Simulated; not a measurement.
```yaml
crystal:
  periodic: [false, false, false]
  atoms:
    - {symbol: B, position_ang: [-0.713232, 0.548034, -0.445418]}
    - {symbol: C, position_ang: [0.538149, 1.116305, 0.155364]}
    - {symbol: C, position_ang: [0.799423, -0.218342, 0.215815]}
    - {symbol: C, position_ang: [-0.555949, -0.851322, 0.302055]}
    - {symbol: H, position_ang: [-1.283994, 0.824972, -1.456779]}
    - {symbol: H, position_ang: [1.223364, 1.948799, 0.098051]}
    - {symbol: H, position_ang: [1.739166, -0.735902, 0.015997]}
    - {symbol: H, position_ang: [-0.716731, -1.794482, -0.219834]}
    - {symbol: H, position_ang: [-0.941498, -0.884465, 1.317649]}
basis:
  gaussian: {orbitals: def2-TZVPPP, fitting: {mean_field: cc-pVTZ-jkfit}}
total_charge: 1
magnetization: {spin_polarized: true, initial_magnetization: 1}
hamiltonian: {xc: {name: wB97}}
```

```sh
$ dft run in.yaml --threads 2 --pin off --events-out ev --progress --plain --max-ram 4352MiB
```

It prints (some lines left out):

```
Error: <dir> can't be read: No such file or directory (os error 2)
```
